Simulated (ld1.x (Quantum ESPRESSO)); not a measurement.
Values are calculated unless marked as measured or tabulated.
# Pseudopotentials across the periodic table

Generated with ld1.x 7.5 (TM, RRKJ, ultrasoft, PAW), atompaw 4.2 or ONCVPSP 4.0.1. The cutoff is in Ry: for ld1.x and atompaw files where the sum of valence levels is converged to 10 mRy in a Bessel basis, for ONCV files where the hardest occupied wave has 1 mHa per electron of residual kinetic energy. The error is the largest all-electron minus pseudo excitation energy over each file’s own four to seven test configurations (ionisations up to +4, promotions, holes and added fractions of an electron), all of which were solved. The labels leave out finer settings (local radius, basis sizes, second energies), which also bear on the numbers. Spin-polarised tests are not counted. The rows are a selection from randomly drawn settings: files with unsolved tests, undetermined cutoffs or missed reference levels are left out.

A true bound ghost makes a file unfit for plane-wave use even where its test errors are small: the radial tests pick states by their node count and pass the ghost by.

| element | potential | cutoff (Ry) | largest error (meV) | bound ghosts |
| --- | --- | --- | --- | --- |
| B | TM, PBE, non-relativistic, rc 1.25/4.20 (sp), local p, core correction no, reference 2s2 2p1 | 21 | +795 | none |
| B | PAW, LDA (PZ), scalar-relativistic, rc 1.15/2.05 (sp), local smoothed, core correction yes, reference 2s2 2p1 | 21 | -7.3 | none |
| O | TM semilocal, PBEsol, non-relativistic, rc 0.60/1.40/1.30 (spd), local d, core correction yes, reference 2s2 2p2.5 | 200 | +1169 | none |
| Se | PAW, BLYP, scalar-relativistic, rc 1.70/1.60/1.35 (spd), local smoothed, core correction yes, reference 4s2 4p3 | 10 | -64 | d |
| Ba | TM semilocal, PBEsol, scalar-relativistic, rc 2.84/3.60/2.55 (spd), local s, core correction no, reference 5d0 6s1 6p0 | 8 | +801 | s |
| Pt | TM, LDA (PZ), scalar-relativistic, rc 2.60/2.45/2.20 (spd), local s, core correction yes, reference 5d9 6s1 6p0 | 40 | -971 | none |
| Bi | TM semilocal, PBE, scalar-relativistic, rc 1.75/2.35/1.75 (spd), local d, core correction no, reference 5d10 6s2 6p3 | 55 | -89 | none |

**Question.** Fill in the row for At: RRKJ, LDA (PZ), scalar-relativistic, rc 1.35/1.95/1.05 (spd), local s, core correction no, reference 5d10 6s2 6p5.

**Answer.** cutoff 160 Ry, largest error -105 meV, bound ghosts: none.

Timing: 8 timed runs behind this needed 0.68 to 3.6 s of wall time each (median 1.7 s), on one thread (processor not recorded).
